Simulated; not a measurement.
A geometry optimisation was started from the structure below. Boron monoxide dimer (intended: SMILES O=BB=O), positions of O1 and B3 exchanged.

```xyz
4

O      0.8021     0.0238     0.1085
B     -0.8019    -0.0222    -0.1086
B     -1.9792    -0.0592    -0.2658
O      1.9789     0.0576     0.2660
```
Charge 0, spin multiplicity 1.

Where does a relaxation with PBE/def2-TZVP, restricted take it?

After 12 energy evaluations the energy has fallen by 155.7 kcal/mol and it keeps the bonding that the shown geometry already has, which is not the intended one. The end point (Cs): minimum.

Final geometry:
```xyz
4

O      0.7092     0.0744     0.0941
B     -0.5155     0.2248    -0.0745
B     -2.1825    -0.2342    -0.2893
O      1.9887    -0.0650     0.2698
```

Another start of this set ends 231.1 kcal/mol lower at this level (the intended structure, SMILES O=BB=O; D∞h). Bonds are judged by distance (1.2 times the sum of covalent radii, 1.32 for bridging hydrogen, 1.5 where pieces are held stiffly; atoms across a flat four-ring of two O, N, S or halogen bridges, and doubly bridged s-block atoms, are not joined).
